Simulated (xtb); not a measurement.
xtb input (GFN2-xTB):

```bash
xtb mol.xyz --gfn 2 --sp --chrg 0 --uhf 2
```
mol.xyz:
```
3

Si    -0.01646950     0.01731768     0.93641135
Cl     1.06105131     1.22723111    -0.38986665
Cl    -1.04748819    -1.24149273    -0.38129564
```

Output:

```
-----------------------------------------------------------
     |                   =====================                   |
     |                           x T B                           |
     |                   =====================                   |
     |                         S. Grimme                         |
     |          Mulliken Center for Theoretical Chemistry        |
     |                    University of Bonn                     |
      -----------------------------------------------------------

   xtb is free software: you can redistribute it and/or modify it under
   the terms of the GNU Lesser General Public License as published by
   the Free Software Foundation, either version 3 of the License, or
   (at your option) any later version.

   xtb is distributed in the hope that it will be useful,
   but WITHOUT ANY WARRANTY; without even the implied warranty of
   MERCHANTABILITY or FITNESS FOR A PARTICULAR PURPOSE.  See the
   GNU Lesser General Public License for more details.

   Cite this work as:
   * C. Bannwarth, E. Caldeweyher, S. Ehlert, A. Hansen, P. Pracht,
     J. Seibert, S. Spicher, S. Grimme, WIREs Comput. Mol. Sci., 2020, 11,
     e01493. DOI: 10.1002/wcms.1493

   for GFN2-xTB:
   * C. Bannwarth, S. Ehlert and S. Grimme., J. Chem. Theory Comput., 2019,
     15, 1652-1671. DOI: 10.1021/acs.jctc.8b01176
   for GFN1-xTB:
   * S. Grimme, C. Bannwarth, P. Shushkov, J. Chem. Theory Comput., 2017,
     13, 1989-2009. DOI: 10.1021/acs.jctc.7b00118
   for GFN0-xTB:
   * P. Pracht, E. Caldeweyher, S. Ehlert, S. Grimme, ChemRxiv, 2019, preprint.
     DOI: 10.26434/chemrxiv.8326202.v1
   for GFN-FF:
   * S. Spicher and S. Grimme, Angew. Chem. Int. Ed., 2020, 59, 15665-15673.
     DOI: 10.1002/anie.202004239

   for ALPB and GBSA implicit solvation:
   * S. Ehlert, M. Stahn, S. Spicher, S. Grimme, J. Chem. Theory Comput.,
     2021, 17, 4250-4261. DOI: 10.1021/acs.jctc.1c00471

   for ddCOSMO and CPCM-X implicit solvation:
   * M. Stahn, S. Ehlert, S. Grimme, J. Phys. Chem. A,
     2023, XX, XXXX-XXXX. DOI: 10.1021/acs.jpca.3c04382

   for DFT-D4:
   * E. Caldeweyher, C. Bannwarth and S. Grimme, J. Chem. Phys., 2017,
     147, 034112. DOI: 10.1063/1.4993215
   * E. Caldeweyher, S. Ehlert, A. Hansen, H. Neugebauer, S. Spicher,
     C. Bannwarth and S. Grimme, J. Chem. Phys., 2019, 150, 154122.
     DOI: 10.1063/1.5090222
   * E. Caldeweyher, J.-M. Mewes, S. Ehlert and S. Grimme, Phys. Chem. Chem. Phys.
     2020, 22, 8499-8512. DOI: 10.1039/D0CP00502A

   for sTDA-xTB:
   * S. Grimme and C. Bannwarth, J. Chem. Phys., 2016, 145, 054103.
     DOI: 10.1063/1.4959605

   in the mass-spec context:
   * V. Asgeirsson, C. Bauer and S. Grimme, Chem. Sci., 2017, 8, 4879.
[...]

 transition dipole moment (au) for excitation:           9          10
     X       Y       Z
  -0.4458   0.3807  -0.0149  total (au/Debye):    0.586   1.491
 dE (eV)             :    2.634
 oscillator strength :  0.31383E-01

 SCC (total)                   0 d,  0 h,  0 min,  0.010 sec
 SCC setup                      ...        0 min,  0.000 sec (  1.706%)
 Dispersion                     ...        0 min,  0.000 sec (  0.409%)
 classical contributions        ...        0 min,  0.000 sec (  0.298%)
 integral evaluation            ...        0 min,  0.001 sec ( 12.588%)
 iterations                     ...        0 min,  0.004 sec ( 46.619%)
 molecular gradient             ...        0 min,  0.001 sec ( 15.716%)
 printout                       ...        0 min,  0.002 sec ( 22.407%)

         :::::::::::::::::::::::::::::::::::::::::::::::::::::
         ::                     SUMMARY                     ::
         :::::::::::::::::::::::::::::::::::::::::::::::::::::
         :: total energy             -10.777386603391 Eh    ::
         :: gradient norm              0.018175247590 Eh/a0 ::
         :: HOMO-LUMO gap              2.161252423222 eV    ::
         ::.................................................::
         :: SCC energy               -10.784761775232 Eh    ::
         :: -> isotropic ES            0.009850332951 Eh    ::
         :: -> anisotropic ES         -0.003120175313 Eh    ::
         :: -> anisotropic XC         -0.002746111857 Eh    ::
         :: -> dispersion             -0.002327226361 Eh    ::
         :: repulsion energy           0.007375171841 Eh    ::
         :: add. restraining           0.000000000000 Eh    ::
         :: total charge               0.000000000000 e     ::
         :::::::::::::::::::::::::::::::::::::::::::::::::::::

           -------------------------------------------------
          |                Property Printout                |
           -------------------------------------------------

    * Orbital Energies and Occupations

         #    Occupation            Energy/Eh            Energy/eV
      -------------------------------------------------------------
         1        2.0000           -1.0695944             -29.1051
         2        2.0000           -1.0603858             -28.8546
         3        2.0000           -0.6407079             -17.4346
         4        2.0000           -0.4716340             -12.8338
         5        2.0000           -0.4557347             -12.4012
         6        2.0000           -0.4541559             -12.3582
         7        2.0000           -0.4455800             -12.1248
Note: The following floating-point exceptions are signalling: IEEE_UNDERFLOW_FLAG IEEE_DENORMAL
normal termination of xtb
         8        2.0000           -0.4378714             -11.9151
         9        1.0000           -0.3785407             -10.3006
        10        1.0000           -0.2817553              -7.6670 (HOMO)
        11                         -0.2023307              -5.5057 (LUMO)
        12                         -0.1842243              -5.0130
        13                         -0.0731440              -1.9903
        14                         -0.0566602              -1.5418
        15                         -0.0326422              -0.8882
        16                         -0.0013494              -0.0367
        17                          0.0047988               0.1306
        18                          0.0088005               0.2395
        19                          0.0088156               0.2399
        20                          0.0089457               0.2434
        21                          0.0099509               0.2708
       ...                                ...                  ...
        27                          0.6050183              16.4634
      -------------------------------------------------------------
                  HL-Gap            0.0794246 Eh            2.1613 eV
             Fermi-level           -0.3251245 Eh           -8.8471 eV

     #   Z          covCN         q      C6AA      α(0)
     1  14 Si       1.601     0.383   187.095    29.106
     2  17 Cl       0.808    -0.191   105.060    15.680
     3  17 Cl       0.808    -0.191   105.060    15.680

 Mol. C6AA /au·bohr⁶  :       1140.673896
 Mol. C8AA /au·bohr⁸  :      60052.028238
 Mol. α(0) /au        :         60.466142

Wiberg/Mayer (AO) data.
largest (>0.10) Wiberg bond orders for each atom

 ---------------------------------------------------------------------------
     #   Z sym  total        # sym  WBO       # sym  WBO       # sym  WBO
 ---------------------------------------------------------------------------
     1  14 Si   2.033 --     3 Cl   1.017     2 Cl   1.017
     2  17 Cl   1.174 --     1 Si   1.017     3 Cl   0.158
     3  17 Cl   1.174 --     1 Si   1.017     2 Cl   0.158
 ---------------------------------------------------------------------------

Topologies differ in total number of bonds
Writing topology from bond orders to xtbtopo.mol

molecular dipole:
                 x           y           z       tot (Debye)
 q only:       -0.017       0.018       0.956
   full:       -0.005       0.005       0.291       0.739
molecular quadrupole (traceless):
                xx          xy          yy          xz          yz          zz
 q only:       -0.975      -2.668      -1.820      -0.017       0.038       2.795
  q+dip:       -0.479      -1.956      -1.098       0.000       0.015       1.577
   full:       -0.888      -0.903      -1.174      -0.035       0.044       2.062

           -------------------------------------------------
          | TOTAL ENERGY              -10.777386603391 Eh   |
          | GRADIENT NORM               0.018175247590 Eh/α |
          | HOMO-LUMO GAP               2.161252423222 eV   |
           -------------------------------------------------

------------------------------------------------------------------------
------------------------------------------------------------------------
 total:
 SCF:
```
